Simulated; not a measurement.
Abstraction of H: GeH4 + SiH2(NH)(NH2) → GeH3 + SiH2(NH2)2

Species: GeH4 (germane) `[GeH4]`, singlet; SiH2(NH)(NH2), doublet; GeH3 `[GeH3]`, doublet; SiH2(NH2)2, singlet. A radical takes H: the energy is the difference in strength between the Ge–H bond broken and the N–H bond made.

Shapes, held fixed at every level: PBE0-D4/def2-TZVP. Flexible molecules stand in one conformer, not always the lowest. Programs: an electronic-structure code. The zero-point and thermal change to 298 K, harmonic and unscaled (PBE0-D4/def2-TZVP), is +12.3 kJ/mol.

(1) Estimate ΔH(298 K) of this reaction.

## Answers

(1) The highest level, CCSD(T)/def2-TZVPP, gives ΔH(298 K) = -101.7 kJ/mol; the levels span -108.1 to -67.3. The column of differences is taken from that level and isn't an error. No measured value is set beside it here. Open shells run unrestricted unless RO is named. Relativity is left out for Ge unless named. Correlated rows may include outer-core shells of Ge, which these sets cover unevenly. Core time is wall time times threads, on shared x86 and Arm servers, and rough.

```tsv
level	kind	ΔH(298 K) (kJ/mol)	less CCSD(T)/def2-TZVPP	core time (sum over the molecules)
HF/def2-TZVPP	Hartree–Fock	-67.3	+34.4	–
PBE-D4/def2-TZVPP	GGA	-105.4	-3.7	17 s
r2SCAN-D4/def2-TZVPP	meta-GGA	-98.1	+3.6	27 s
B3LYP-D4/def2-TZVPP	global hybrid	-99.2	+2.5	20 s
wB97M-V/def2-TZVPP	range-separated hybrid	-108.1	-6.4	74 s
wB97X-V/def2-TZVPP	range-separated hybrid	-97.2	+4.5	47 s
CCSD/def2-TZVPP	coupled cluster or CI	-98.8	+2.9	–
CCSD(T)/def2-TZVPP	coupled cluster or CI	-101.7	0.0	33 s
```

Timing: 28 timed runs behind this (inputs of 4 to 9 atoms) took 0.7 s to 2 min of wall time each (median 3.7 s), on 2 threads of AMD EPYC 7R13 (where recorded), plus one NVIDIA H100 GPU for 2 of the runs. Of these: PBE-D4/def2-TZVPP single point (4 runs), 0.7 to 4.8 s each on 2 threads; PBE0-D4/def2-TZVP vibrational analysis (4 runs), 6.5 s to 2 min each on 2 threads. This isn't a like-for-like benchmark. Some hosts and some GPUs were shared, and the program was a development build.
